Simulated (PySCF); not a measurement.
Isomers of C3H9NOSi2. Level of theory: PySCF, PBE0-D3(BJ)/def2-SVP geometry optimisation, gas phase. Energies are electronic, without zero-point or thermal terms, for one conformer each. No frequencies were run at this level. Point groups hold within 0.08 Å.

Problem. Order them by energy at this level, lowest first, and give relative energies in kJ/mol.
A. `[NH2:1][C:2](=[O:3])[CH:4]1[SiH2:5][CH2:6][SiH2:7]1` with N1–C2–C4–Si5 -136°, C2–C4–Si5–C6 -92°, C4–Si5–C6–Si7 -16°, Si5–C6–Si7–C4 16°, C2–C4–Si7–C6 92°
B. `[O:1]=[CH:2][NH:3][SiH:4]1[CH2:5][SiH2:6][CH2:7]1` with O1–C2–N3–Si4 0°, C2–N3–Si4–C5 -166°, N3–Si4–C5–Si6 96°, Si4–C5–Si6–C7 16°, C5–Si6–C7–Si4 -17°, N3–Si4–C7–Si6 -91°
C. `[CH2:1]=[N:2][Si@H:3]1[CH2:4][CH2:5][SiH2:6][O:7]1` with C1–N2–Si3–C4 130°, N2–Si3–C4–C5 138°, Si3–C4–C5–Si6 -31°, C4–C5–Si6–O7 28°, C5–Si6–O7–Si3 -13°

Solution. C (0.0), B (74.1), A (117.2).

As drawn, the lowest has a C=N bond and an Si–O bond, which the highest lacks; the highest has a four-membered ring, a C=O bond and an N–H bond, which the lowest lacks.

| SMILES | E (Eh) | E rel (kJ/mol) | dipole (D) | point group | A, B, C (MHz) |
| --- | --- | --- | --- | --- | --- |
| C=N[Si@H]1CC[SiH2]O1 | -827.89112 | 0.0 | 1.89 | C1 | 4004, 1176, 1004 |
| O=CN[SiH]1C[SiH2]C1 | -827.86288 | 74.1 | 3.11 | C1 | 3705, 1132, 1051 |
| NC(=O)C1[SiH2]C[SiH2]1 | -827.84649 | 117.2 | 2.98 | – | 2854, 1419, 1244 |

Problem. How do the relative energies change in single points at PBE0/pcSseg-1 (no added dispersion term) on the same geometries?

Solution. 
```csv
SMILES,PBE0-D3(BJ)/def2-SVP (kJ/mol),PBE0/pcSseg-1 (kJ/mol),shift
C=N[Si@H]1CC[SiH2]O1,0.0,0.0,0.0
O=CN[SiH]1C[SiH2]C1,74.1,76.9,+2.8
NC(=O)C1[SiH2]C[SiH2]1,117.2,126.5,+9.3
```

Each column counts from its own lowest isomer. The order is unchanged; the largest shift is 9.3 kJ/mol.

Wall times with 16 atoms in the input: PBE0/pcSseg-1 NMR shielding (3 runs), 15 to 60 s each; PBE0-D3(BJ)/def2-SVP geometry optimisation (3 runs), 88 s to 3.8 min each. They ran on one thread of various AMD EPYC and Arm Neoverse processors. The times give a sense of scale, and aren't a controlled comparison. The hosts were shared, so the times are rough.
